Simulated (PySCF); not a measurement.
Level of theory: PBE0-D3(BJ)/def2-SVP geometry optimisation, gas phase, def2 core potentials past Kr in PySCF. Rigid rotors, one computed conformer each.

Species:
1. NbS(OMe)3, `C[O][Nb](=[S])([O]C)[O]C`
2. methylisothiocyanate, `CN=C=S`
3. `[CH2:1]=[N:2][SiH:3]([NH2:4])[NH2:5]` with C1–N2–Si3–N4 -8°, N2–Si3–N4–H -54° and 166°, N2–Si3–N5–H 80° and -60°
4. `[CH:1]#[C:2][CH2:3][P:4]1(=[S:5])[CH2:6][CH:7]=[CH:8][CH2:9]1` with C2–C3–P4–S5 180°

Rotational constants (MHz) and dipole components (D):

```json
{"set": "P", "A": "157335", "B": "2433", "C": "2433", "μa": "3.93", "μb": "0.01", "μc": "0.00"}
{"set": "Q", "A": "1612", "B": "1064", "C": "795.5", "μa": "4.04", "μb": "1.06", "μc": "0.00"}
{"set": "R", "A": "1060", "B": "1043", "C": "812.1", "μa": "0.08", "μb": "0.07", "μc": "1.90"}
{"set": "S", "A": "5901", "B": "3132", "C": "2391", "μa": "0.31", "μb": "1.24", "μc": "1.09"}
```

Task: Which set belongs to which species?

Result: P = 2, Q = 4, R = 1, S = 3.

- 1 (set R): mass 217.9 u, 8 heavy atoms, longest extent 7.2 Å, Ia, Ib, Ic = 476.6, 484.6, 622.3 u·Å².
- 2 (set P): mass 73.0 u, 4 heavy atoms, longest extent 4.7 Å, C3v, prolate symmetric top, Ia, Ib, Ic = 3.2, 207.7, 207.7 u·Å².
- 3 (set S): mass 89.0 u, 5 heavy atoms, longest extent 5.3 Å, C1, asymmetric top, Ia, Ib, Ic = 85.6, 161.3, 211.4 u·Å².
- 4 (set Q): mass 156.0 u, 9 heavy atoms, longest extent 6.6 Å, Cs, asymmetric top, Ia, Ib, Ic = 313.4, 474.8, 635.3 u·Å².

Each constant is 505379 MHz·u·Å² over a principal moment. Point groups hold within 0.08 Å; constants that symmetry makes equal can differ a little in the computed geometry, and forbidden dipole components can keep a residue. No structure here is proved a minimum.

Cost: 4 timed runs behind this (PBE0-D3(BJ)/def2-SVP geometry optimisation; inputs of 7 to 18 atoms) needed 22 s to 3.7 min of wall time each, on one thread of various Arm Neoverse and Intel Xeon processors. The hosts were shared with other jobs, which can slow a run.
